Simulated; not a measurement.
Computed with an electronic-structure code on PBE0-D4/def2-TZVP structures; ΔE is electronic, products minus reactants. CBS: MP2 limit from def2 TZ/QZ plus the TZ coupled-cluster correction, frozen cores. This one scheme is used for every species. Functionals use def2-TZVPP. B3LYP here is the variant with VWN-RPA as its local correlation; programs differ in this. Each species was taken in one conformer, which may not be the lowest.

Consider the ligand exchange at a B–C bond: `O=CBF` + `O[SiH2]S` → `O[SiH2]SBF` + `C=O`.

`O=CBF`:

```xyz
6

O    -1.083   -1.396   -0.238
C    -0.692   -0.259   -0.348
B     0.672    0.220    0.348
F     1.034    1.474    0.184
H    -1.286    0.474   -0.943
H     1.355   -0.513    0.998
```

`O[SiH2]S`:

Cartesian coordinates in Å:
```
O -0.371 0.954 1.100
Si -0.398 -0.350 0.103
S 1.319 -0.495 -1.153
H 0.418 1.086 1.629
H -0.377 -1.636 0.844
H -1.638 -0.189 -0.684
H 1.047 0.630 -1.838
```

`O[SiH2]SBF`:

Z-matrix (Å, degrees):
```
Si
S 1 2.149
O 1 1.639 2 112.7
H 1 1.483 2 103.8 3 -121.7
H 1 1.476 2 110.5 3 117.8
B 2 1.803 1 97.7 3 -72.3
H 3 0.959 1 118.2 2 -56.5
F 6 1.321 2 118.2 1 177.6
H 6 1.195 2 122.9 1 -3.0
```

`C=O`:

```xyz
4

C     0.004   -0.001    0.002
O    -1.057    0.306   -0.453
H     0.762    0.755    0.289
H     0.291   -1.060    0.163
```

| level | ΔE (kJ/mol) |
| --- | --- |
| r2SCAN-D4 | -93.6 |
| B3LYP-D4 | -87.1 |
| PBE | -89.2 |
| PBE0 | -88.8 |
| MP2/def2-TZVPP | -93.1 |
| SCS-MP2/def2-TZVPP | -87.4 |
| HF/CBS(def2) | -77.8 |
| CCSD/CBS(def2) | -84.0 |

(1) What does CCSD(T)/CBS give? (An estimate is asked.)

Largest T1 diagnostic among the species: 0.015.

Results:

(1) The calculation gave: -86.7 kJ/mol. The listed levels differ from it by -6.9, -0.4, -2.5, -2.1, -6.4, -0.7, 8.9, 2.7 kJ/mol.

The D4 term adds −4.7 kJ/mol with B3LYP and −2.6 kJ/mol with PBE0; it sums over pairs of atoms, weighted by their polarisabilities, and B3LYP, whose exchange is more repulsive, gets the larger term. In def2-TZVPP, CCSD(T) changes the Hartree–Fock value by −8.2 kJ/mol (the triples alone add −2.7 kJ/mol) and MP2 changes it by −14.9 kJ/mol.

CCSD(T)/CBS has its own doubt, a few kJ/mol and more with outer-core shells, so smaller differences from it don't rank the levels.

Wall-clock times of runs on species here (4 to 9 atoms): PBE0-D4/def2-TZVPP single point (4 runs), 0.35 to 4.7 s each on 2 to 4 threads; B3LYP-D4/def2-TZVPP single point (4 runs), 0.5 to 6.5 s each on 2 to 4 threads; r2SCAN-D4/def2-TZVPP single point (4 runs), 0.75 to 7.5 s each on 2 to 4 threads; CCSD(T)/def2-TZVPP single point (4 runs), 1 to 49 s each on 2 to 4 threads; PBE0-D4/def2-TZVP relaxation (4 runs), 4.1 to 74 s each on 2 to 4 threads; PBE0-D4/def2-TZVP vibrational analysis (3 runs), 4 s to 1.9 min each on 2 threads. They ran on various AMD EPYC and Intel Xeon processors (where recorded). Some hosts were shared, and the program was a development build.
